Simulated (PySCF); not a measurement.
Changes within a family of molecules, several properties at once.

PySCF, wB97X-D/def2-SVPD, density fitting, gas phase; each molecule at its own PBE0-D3(BJ)/def2-SVP geometry, one conformer. Singlet excitations by full TDDFT with frozen cores, triplets by Tamm–Dancoff TDDFT and ionisation energies by ΔSCF, from the lowest of the holes tried. 

Torsions of the conformers computed, which needn't be the lowest (atom-mapped SMILES):
- `[CH3:1]/[N:2]=[CH:3]\[CH2:4][AsH2:5]`: N2–C3–C4–As5 94°, H–As5–C4–C3 44°, H–As5–C4–C3 -48°
- `[CH3:1][O:2][C:3](=[O:4])[CH2:5][AsH2:6]`: C1–O2–C3–O4 0°, O2–C3–C5–As6 169°, H–As6–C5–C3 168°, H–As6–C5–C3 76°
- `[CH3:1][O:2][B:3]([CH2:4][AsH2:5])[O:6][CH3:7]`: C1–O2–B3–C4 179°, O2–B3–C4–As5 -1°, O2–B3–O6–C7 179°, H–As5–C4–B3 162°, H–As5–C4–B3 70°
- `[CH3:1][C:2](=[S:3])[CH2:4][AsH2:5]`: C1–C2–C4–As5 90°, H–As5–C4–C2 49°, H–As5–C4–C2 -44°
- `[SiH3:1][CH2:2][CH2:3][AsH2:4]`: Si1–C2–C3–As4 179°, H–As4–C3–C2 73°, H–As4–C3–C2 166°
- `[AsH2:1][CH2:2][c:3]1[cH:4][cH:5][n:6][cH:7][cH:8]1`: As1–C2–C3–C4 91°, H–As1–C2–C3 45°, H–As1–C2–C3 -47°

Reference: `C/N=C\C[AsH2]`, with HOMO energy -8.72 eV, LUMO energy 1.31 eV, lowest singlet excitation 4.89 eV, lowest triplet excitation 4.18 eV, mean polarisability 78.7 au, dipole moment 1.59 D and vertical ionisation energy 8.93 eV.

Changes against it:

```json
{"molecule": "CC(=S)C[AsH2]", "Δ HOMO energy (eV)": "+0.54", "Δ LUMO energy (eV)": "-1.71", "Δ lowest singlet excitation (eV)": "-2.34", "Δ lowest triplet excitation (eV)": "-2.01", "Δ mean polarisability (au)": "+13.9", "Δ dipole moment (D)": "+1.26", "Δ vertical ionisation energy (eV)": "-0.53"}
{"molecule": "[SiH3]CC[AsH2]", "Δ HOMO energy (eV)": "-0.29", "Δ LUMO energy (eV)": "+0.33", "Δ lowest singlet excitation (eV)": "+1.43", "Δ lowest triplet excitation (eV)": "+1.27", "Δ mean polarisability (au)": "+9.3", "Δ dipole moment (D)": "-1.20", "Δ vertical ionisation energy (eV)": "+0.43"}
{"molecule": "[AsH2]Cc1ccncc1", "Δ HOMO energy (eV)": "-0.21", "Δ LUMO energy (eV)": "-0.60", "Δ lowest singlet excitation (eV)": "+0.18", "Δ lowest triplet excitation (eV)": "+0.04", "Δ mean polarisability (au)": "+29.2", "Δ dipole moment (D)": "+0.68", "Δ vertical ionisation energy (eV)": "+0.14"}
```

Rows whose labels were lost:

```csv
row,Δ HOMO energy (eV),Δ LUMO energy (eV),Δ lowest singlet excitation (eV),Δ lowest triplet excitation (eV),Δ mean polarisability (au),Δ dipole moment (D),Δ vertical ionisation energy (eV)
P,-0.50,+0.48,+1.13,+1.36,-2.8,+0.77,+0.81
Q,-0.02,+0.32,+1.44,+1.38,+12.6,+0.82,+0.26
```

Which row belongs to which of `COC(=O)C[AsH2]` and `COB(C[AsH2])OC`?

P = `COC(=O)C[AsH2]` and Q = `COB(C[AsH2])OC`. P and Q are told apart most clearly by the mean polarisability (-2.8 against +12.6 au).

Which row has the smallest HOMO–LUMO gap and which the largest, and does the HOMO or the LUMO shift more there?

Smallest, counted from the reference: `CC(=S)C[AsH2]`, -2.25 eV (HOMO +0.54, LUMO -1.71), the larger shift being that of the LUMO. Largest: P, +0.98 eV (HOMO -0.50, LUMO +0.48), the larger shift being that of neither alone.

Run times: 6 timed runs behind this (TDDFT wB97X-D/def2-SVPD; inputs of 12 to 17 atoms) took 62 s to 10 min of wall time each (median 1.8 min), on one thread of various Arm Neoverse processors. The hosts were shared with other jobs.
